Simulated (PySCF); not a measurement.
**Computed properties of Al(F)(OH)2(HOMe) (CH₆AlFO₃), SMILES CO.[OH][Al]([OH])[F] (of its parts, which are bonded in the computed structure), neutral, multiplicity 1**

Al(F)(OH)2(HOMe) (CH6AlFO3), SMILES CO.[Al]([F])([OH])[OH] (of its parts, which are bonded in the computed structure), neutral, multiplicity 1. Geometry: PBE0-D3(BJ)/def2-SVP. Other conformers were not sampled. All values are computed for the isolated molecule unless a solvent is named; none is compared with measurement here.

**Structure.** All 30 harmonic modes at PBE0-D3(BJ)/def2-SVP (PySCF) are real, so it is a minimum.

**Vibrations.** The strongest infrared lines (harmonic, unscaled, degenerate partners summed) lie at 3748 cm⁻¹ (187 km/mol, H 94 %), 892 cm⁻¹ (172 km/mol, Al 51 %, F 34 %, O 12 %), 660 cm⁻¹ (153 km/mol, H 72 %, O 26 %). The softest mode is at 56 cm⁻¹ and the zero-point energy is 53.1 kcal/mol.

**Electronic structure.** B3LYP/def2-TZVP (PySCF) places the frontier levels at -8.03 and -0.19 eV, a gap of 7.84 eV, and gives a dipole moment of 3.13 D and a mean polarisability of 45.8 bohr³.

**Excitations.** TDA-B3LYP/def2-SVPD (PySCF) has S1 at 6.62 eV (187 nm, f = 0.013, weak); the most intense of the 10 singlets computed lies at 7.65 eV (f = 0.09). T1 (TDA) is at 6.43 eV, 0.19 eV under S1. No vertical singlet excitation falls in the visible range (under 3.1 eV).

**NMR.** GIAO shifts at HF/pcSseg-1 (PySCF) (non-relativistic, atoms alike by connectivity averaged): ¹³C at 53.1 ppm against TMS; ¹H from 1.1 to 4.2 ppm against TMS; ¹⁹F at -165.6 ppm against CFCl3.
